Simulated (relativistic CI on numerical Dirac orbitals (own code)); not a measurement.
Hyperfine structure of Th XXXV, mass number 229

Computed by Dirac-Coulomb-Breit CI, separate exchange-only KLI orbitals for each configuration, model QED, unscaled Slater integrals (own radial code, finite nucleus).

CI space (outside the closed core [Ar] 3d10): 4s2 4p6 4d10 4f10, 4s2 4p6 4d10 4f9 5s, 4s2 4p6 4d9 4f11, 4s2 4p6 4d10 4f8 5s2, 4s2 4p6 4d8 4f12, 4s2 4p5 4d10 4f11, 4s 4p6 4d10 4f11, 4s2 4p4 4d10 4f12, 4s2 4p6 4d10 4f9 6s, 4p6 4d10 4f12, 4s 4p6 4d9 4f12, 4s 4p5 4d10 4f12. Levels of other configurations are missing.

Nuclear spin I = 5/2, μ = 0.46 μN, Q = 3.11 b (tables of Stone and Pyykkö). The electronic factors are computed for point nuclear moments, without core polarisation or the Bohr-Weisskopf and QED corrections.

```json
{"Level": "4s2 4p6 4d10 4f10 5I_8", "E (eV)": "0.0000", "A (MHz)": "911.9", "B (MHz)": "7330"}
{"Level": "4s2 4p6 4d10 4f10 5I_7", "E (eV)": "9.1111", "A (MHz)": "1005", "B (MHz)": "9810"}
{"Level": "4s2 4p6 4d10 4f10 5G_6", "E (eV)": "14.8304", "A (MHz)": "853.9", "B (MHz)": "-1170"}
{"Level": "4s2 4p6 4d10 4f10 5F_3", "E (eV)": "15.5444", "A (MHz)": "762.5", "B (MHz)": "-4940"}
{"Level": "4s2 4p6 4d10 4f10 3D_1", "E (eV)": "15.7028", "A (MHz)": "2416", "B (MHz)": "-4480"}
```

Levels with J = 0, under 50 % of one LS term, or S terms without an open s electron are left out. Small factors come from cancelling terms and can be off by tens of per cent or more.

At this charge energies of transitions that change n are usually good to better than 1 %, and those within a shell (Δn = 0) to a few per cent. Terms inside the open d or f shell come out 10 to 20 % too wide with unscaled integrals.

Q: Give the hyperfine levels of 4s2 4p6 4d10 4f10 5I_8 relative to its centre of gravity.

A: With K = F(F + 1) − I(I + 1) − J(J + 1), E = AK/2 + B[¾K(K + 1) − I(I + 1)J(J + 1)]/[2I(2I − 1)J(2J − 1)]: F = 11/2: -17900, F = 13/2: -14240, F = 15/2: -9052, F = 17/2: -1925, F = 19/2: 7609, F = 21/2: 20070 MHz.

LS names give the leading component of a level, which can be under half, so a name can repeat, a term be missing and a line seem to break the LS rules.

Timing: the calculation behind this took 1.2 s (wall time) on one thread (processor not recorded).
